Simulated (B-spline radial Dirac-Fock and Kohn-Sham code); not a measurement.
# What relativity does to the binding energies of Th⁷⁴⁺

System: Th⁷⁴⁺, configuration [Ne] 3s2 3p4.

Both columns are ΔSCF binding energies of the configuration average from an atomic code on a B-spline grid: non-relativistic Hartree-Fock with a point nucleus, and Dirac-Fock with a finite nucleus and the Coulomb interaction alone, averaged over the two j levels with weights 2j+1.

```tsv
shell	Hartree-Fock (eV)	Dirac-Fock (eV)	shift (eV)	shift (%)
1s	103042.8	117059.9	+14017.07	+13.60
2s	22977.1	27019.8	+4042.71	+17.59
3s	9496.8	10750.7	+1253.93	+13.20
3p	9299.0	9861.9	+562.98	+6.05
```

Relativity binds 1s, 2s, 3s, 3p more strongly, among those listed most of all 2s in relative terms.

Values without a named source are computed, but for edge energies of neutral atoms, which are taken from tables.
